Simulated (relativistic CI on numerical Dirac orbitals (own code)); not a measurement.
# Energy levels of No⁹⁹⁺

Method of calculation: Dirac-Coulomb-Breit CI, orbitals from a KLI potential per configuration, model QED, unscaled Slater integrals (own radial code, finite nucleus).

Configuration list (outside the closed core 1s2): 2s, 2p, 3s, 3p, 3d, 4s, 4p, 4d, 4f, 5s, 5p, 5d, 5f, 5g, 6s, 6p, 6d. Levels of other configurations are missing.

The lowest level is 2s 2S_1/2, with 100 % of that term; Hund's rules for 2s give 2S with J = 1/2, in agreement.

```tsv
No.	Configuration	Term	J	E (10³ cm⁻¹)	%	Landé g	Lifetime (s)
1	2s	2S	1/2	0	100	1.891	
2	2p	2P°	1/2	2655	100	0.554	5.31e-11
3	2p	2P°	3/2	59418	100	1.260	3.43e-15
4	3s	2S	1/2	198240	100	1.955	5.75e-16
5	3p	2P°	1/2	198892	100	0.619	2.77e-16
6	3p	2P°	3/2	215879	100	1.301	6.81e-16
7	3d	2D	3/2	215945	100	0.766	1.27e-16
8	3d	2D	5/2	219927	100	1.170	1.55e-16
9	4s	2S	1/2	264717	100	1.976	9.03e-16
10	4p	2P°	1/2	264969	100	0.640	4.92e-16
11	4p	2P°	3/2	272022	100	1.315	1.05e-15
12	4d	2D	3/2	272053	100	0.781	2.88e-16
13	4f	2F°	5/2	273749	100	0.839	6.54e-16
14	4d	2D	5/2	273752	100	1.183	3.57e-16
15	4f	2F°	7/2	274545	100	1.126	6.99e-16
16	5s	2S	1/2	294367	100	1.986	1.50e-15
17	5p	2P°	1/2	294490	100	0.650	8.62e-16
18	5p	2P°	3/2	298044	100	1.322	1.70e-15
19	5d	2D	3/2	298060	100	0.788	5.48e-16
20	5f	2F°	5/2	298930	100	0.846	1.24e-15
21	5d	2D	5/2	298931	100	1.189	6.84e-16
22	5g	2G	7/2	299340	100	0.878	2.22e-15
23	5f	2F°	7/2	299340	100	1.132	1.33e-15
24	5g	2G	9/2	299580	100	1.101	2.29e-15
25	6s	2S	1/2	310035	100	1.991	2.39e-15
26	6p	2P°	1/2	310104	100	0.655	1.41e-15
27	6p	2P°	3/2	312134	100	1.326	2.68e-15
28	6d	2D	3/2	312144	100	0.791	9.40e-16
29	6d	2D	5/2	312647	100	1.193	1.17e-15
```

Energies count from the lowest computed level; ° marks odd parity; lifetimes are radiative, by E1, M1, E2, M2 decay to levels of this space only.

The mean weight of the leading LS term, summed over parents, in these 29 levels is 100 %, and that of the leading jj configuration (from the same eigenvectors) 100 %.

At this charge energies of transitions that change n are usually good to better than 1 %, and those within a shell (Δn = 0) to a few per cent.

Cost: the calculation behind this took 1.3 s on one thread (processor not recorded).
